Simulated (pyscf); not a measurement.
## H₃C–O–B(O–CH₃)–O–CH₃, singlet

Gas-phase minimum from PySCF at ωB97X-D3(BJ)/def2-SVP, one conformer. H₃C–O–B(O–CH₃)–O–CH₃ lies 30.1 kcal/mol over its isomer H₃C–CH(CH₃)–O–B(OH)–OH (electronic energy, ωB97M-D3(BJ)/def2-TZVP). 

```xyz
16

C     -0.7384    -2.2752     0.0561
O     -0.4629    -1.1742    -0.7839
B     -0.2661     0.0661    -0.2459
O     -0.0035     1.1302    -1.0617
C      0.0577     0.9505    -2.4608
O     -0.3321     0.2421     1.1073
C     -0.1303     1.5233     1.6652
H     -0.8264    -3.1727    -0.5741
H     -1.6820    -2.1328     0.6091
H      0.0668    -2.4316     0.7930
H      0.2886     1.9229    -2.9208
H     -0.9019     0.5836    -2.8618
H      0.8412     0.2265    -2.7401
H      0.8754     1.9106     1.4309
H     -0.8701     2.2484     1.2870
H     -0.2359     1.4412     2.7573
```
Charge 0, spin multiplicity 1.

Bonded distances (Å): C1–O2 1.412, C1–H8 1.100, C1–H9 1.103, C1–H10 1.103, O2–B3 1.366, B3–O4 1.366, B3–O6 1.366, O4–C5 1.412, C5–H11 1.100, C5–H12 1.103, C5–H13 1.103, O6–C7 1.412, C7–H14 1.103, C7–H15 1.103 (the first ones only). Angles (°): O2–C1–H8 108.1, O2–C1–H9 111.4, O2–C1–H10 111.5, H8–C1–H9 108.9, H8–C1–H10 109.0, H9–C1–H10 107.9, C1–O2–B3 120.1, O2–B3–O4 120.0, O2–B3–O6 120.0, O4–B3–O6 120.0, B3–O4–C5 120.1, O4–C5–H11 108.1, O4–C5–H12 111.4, O4–C5–H13 111.4 (the first ones only).

Properties at ωB97X-D3(BJ)/def2-SVP:

* **Harmonic wavenumbers, unscaled**: 58, 59, 64, 104, 178, 178, 182, 182, 300, 530, 530, 688, 764, 1116, 1116, 1177, 1190, 1190, 1190, 1205, 1205, 1270, 1416, 1416, 1479, 1480, 1480, 1481, 1485, 1485, 1493, 1536, 1536, 3054, 3054, 3056, 3142, 3142, 3143, 3167, 3167, 3167 cm⁻¹
* **Zero-point energy**: 84.1 kcal/mol
* **Rotational symmetry number**: 3
* **Entropy of this conformer at 298 K and 1 atm, rigid rotor and harmonic oscillator, modes under 100 cm⁻¹ raised to 100**: 0.0001471 hartree/K
* **Dipole moment**: 0.01 D

Single-point totals, which compare only within one level:

```
level                   total energy (hartree)
----------------------  ----------------------
ωB97X-D3(BJ)/def2-TZVP              -370.65571
PBE/def2-TZVP                       -370.07980
r²SCAN/def2-TZVP                    -370.32873
B3LYP-D3(BJ)/def2-TZVP              -370.56369
PBE0-D3(BJ)/def2-TZVP               -370.11562
M06-2X/def2-TZVP                    -370.38550
ωB97M-D3(BJ)/def2-TZVP              -370.62218
```

Soft torsions are taken as harmonic, which can shift the entropy by several J/(mol K).
